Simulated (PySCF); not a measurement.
Problem. Give a PBE0-D3(BJ)/def2-SVP geometry of InChI=1S/CH5GeNOSi/c3-1-2-4-5/h2H2,5H3.

Solution. 
```
atom  x, y, z in Å
N1     1.7711    2.3509   -0.3415
C2     1.6107    1.2041   -0.3997
Ge3    1.2796   -0.6987   -0.4828
O4    -0.4279   -0.9293   -0.1305
Si5   -1.6825   -0.0404    0.5166
H6     1.5565   -1.1734   -1.9085
H7     2.1280   -1.3707    0.5982
H8    -1.9488    1.1708   -0.3146
H9    -1.3546    0.3872    1.9104
H10   -2.8831   -0.9215    0.5310
```

Orientation and origin are arbitrary. Atoms count from 1 in this order. O4 (oxygen bonded to Ge and Si) is bent (angle 137.6°). Si5 (oxygen-bound silicon) is tetrahedral (angles from 107.1° to 110.5°). Ge3 (germanium bonded to C, O and 2 H) is distorted tetrahedral (angles from 106.7° to 115.0°).

Bonds between heavy atoms (Å): N1≡C2 1.159, C2–Ge3 1.933, Ge3–O4 1.759, O4–Si5 1.668.

Theory: PBE0-D3(BJ)/def2-SVP geometry optimisation, gas phase (PySCF 2.14.0).

Not checked by PBE0-D3(BJ)/def2-SVP frequencies. The numbers are those of one conformer (C2–Ge3–O4–Si5 -15°).

Cost: the PBE0-D3(BJ)/def2-SVP geometry optimisation behind this (10 atoms in its input) needed 57 s (wall time) on one thread of Arm Neoverse V1, with a peak memory of 0.48 GiB. The host was shared with other jobs, which can slow a run.
